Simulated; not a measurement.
Question: These are the eigenvalues of the occupied orbitals of an atom or ion with whole-number occupations (eV). Calculated with a radial shooting solver on a logarithmic mesh with Libxc functionals: scalar-relativistic Kohn-Sham, LDA (Slater exchange, VWN5 correlation), spin-polarised, spherical densities, finite nucleus; Fermi nuclear charge, rms radius of each element as measured or else 0.836 A^(1/3) + 0.57 fm.

1s down: -130042.3
1s up: -130042.3
2s up: -25870.01
2s down: -25869.74
2p up: -21439.24
2p down: -21438.99
3s up: -7649.219
3s down: -7644.876
3p up: -6428.981
3p down: -6424.365
3d up: -5440.045
3d down: -5436.353
4s up: -2950.333
4s down: -2944.217
4p up: -2539.615
4p down: -2533.945
4d up: -2156.985
4d down: -2151.411
4f up: -1773.506
4f down: -1767.114

Which element is it, and in what charge state? The configuration may be excited. Open shells, if any, are filled with parallel spins first.

Answer: Z = 96, curium, charge +39: Cm39+ in [Kr] 4d10 4f11. The list shows which subshells hold electrons but not how many an open one holds; the 1s level, -4779 hartree, gives Z - s = 97.8 by -(Z - s)^2/2, which with screening and relativity narrows Z to a few neighbours, and the depths of the outer levels then fix element, charge and occupations together.

Time and hardware: the run behind this took 0.19 s on one thread (processor not recorded).
